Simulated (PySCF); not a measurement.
Runs that did not reach their result, on `[BH3-][N+]#CCC(F)(F)F` (driver script around PySCF, density fitting, GFN2-xTB geometry as the base; each input is a line of settings and coordinates in Å).

Command:
```bash
OMP_NUM_THREADS=1 python probes_run.py task.json out
```
Input:
```
{"job": {"kind": "nmr", "xc": "KT2", "basis": "ANO-RCC-VDZP", "pop": true, "scf": {"max_cycle": 85}}, "charge": 4, "multiplicity": 1}
B      2.601473     0.555798     0.694048
N      1.305337     0.062274     0.276905
C      0.281314    -0.345753    -0.059249
C     -1.000717    -0.854410    -0.476676
C     -2.127454     0.118012    -0.120762
F     -3.312173    -0.366026    -0.518758
F     -2.216302     0.331242     1.194146
F     -1.975700     1.306885    -0.708899
H      3.249752     0.646969    -0.300361
H      2.390341     1.608449     1.207062
H      3.025293    -0.253747     1.457330
H     -1.015087    -1.001894    -1.561740
H     -1.210464    -1.807313     0.020634
```

Output:
```
final grid: 117496 points
cycle   1  E = -500.3093638779  dE =  4.622e+00  |g| = 1.440e+00  |ddm| = 5.047e+00
cycle   2  E = -470.8110781094  dE =  2.950e+01  |g| = 8.527e+00  |ddm| = 8.869e+00
cycle   3  E = -497.9142494287  dE = -2.710e+01  |g| = 2.786e+00  |ddm| = 7.483e+00
cycle   4  E = -499.9012421661  dE = -1.987e+00  |g| = 1.400e+00  |ddm| = 3.689e+00
cycle   5  E = -497.2355949383  dE =  2.666e+00  |g| = 2.980e+00  |ddm| = 3.555e+00
cycle   6  E = -498.5784443243  dE = -1.343e+00  |g| = 2.233e+00  |ddm| = 3.539e+00
cycle   7  E = -499.7268787155  dE = -1.148e+00  |g| = 1.998e+00  |ddm| = 3.307e+00
cycle   8  E = -500.9359745565  dE = -1.209e+00  |g| = 4.874e-01  |ddm| = 2.535e+00
cycle   9  E = -500.5542368876  dE =  3.817e-01  |g| = 8.749e-01  |ddm| = 1.205e+00
cycle  10  E = -500.3211512805  dE =  2.331e-01  |g| = 1.293e+00  |ddm| = 2.770e+00
... (65 lines left out)
cycle  76  E = -500.8330842569  dE = -2.810e+00  |g| = 7.329e-01  |ddm| = 3.173e+00
cycle  77  E = -496.2083266533  dE =  4.625e+00  |g| = 3.137e+00  |ddm| = 3.659e+00
cycle  78  E = -500.6860616282  dE = -4.478e+00  |g| = 8.884e-01  |ddm| = 2.963e+00
cycle  79  E = -500.7601440707  dE = -7.408e-02  |g| = 7.149e-01  |ddm| = 2.635e+00
cycle  80  E = -500.6873377722  dE =  7.281e-02  |g| = 7.756e-01  |ddm| = 3.254e-01
cycle  81  E = -500.7015645384  dE = -1.423e-02  |g| = 7.595e-01  |ddm| = 8.679e-02
cycle  82  E = -500.8263375240  dE = -1.248e-01  |g| = 6.295e-01  |ddm| = 3.614e-01
cycle  83  E = -500.7305647008  dE =  9.577e-02  |g| = 7.316e-01  |ddm| = 4.438e-01
cycle  84  E = -498.9808363380  dE =  1.750e+00  |g| = 2.681e+00  |ddm| = 3.122e+00
cycle  85  E = -500.9024812049  dE = -1.922e+00  |g| = 6.451e-01  |ddm| = 2.844e+00
SCF not converged, last energy = -500.9024812049
```

On one thread of an Arm Neoverse N1, shared host with 64 logical CPUs at a one-minute load of 61, this took 8.7 min wall and 0.49 GiB of memory at its peak.

Q: What went wrong, and what mends it?

A: The SCF did not converge in 85 cycles: the last printed gradient is 6.5e-01 and the last change of energy -1.9e+00 Eh. The charge was set to +4 in place of 0. Go back to the molecule's own charge; if that fails, try a level shift or a second-order solver. Its energy and orbitals aren't self-consistent and shouldn't be used.

Input:
```
{"job": {"kind": "j", "xc": "X3LYP", "basis": "cc-pCVDZ", "grid": 0, "scf": {"max_cycle": 75}}, "charge": 0, "multiplicity": 1}
(coordinates as above)
```

Output:
```
KeyError: 'Element h (Z=1) not found in basis cc-pCVDZ version 0'
```

Q: Diagnose the run.

A: The basis cc-pCVDZ in the Basis Set Exchange has no functions for hydrogen, so the input was refused before any integral. Choose a basis that covers all elements. The run gave no result.

Shape of the structure used: `[BH3-:1][N+:2]#[C:3][CH2:4][C:5]([F:6])([F:7])[F:8]`: C3–C4–C5–F6 180°.
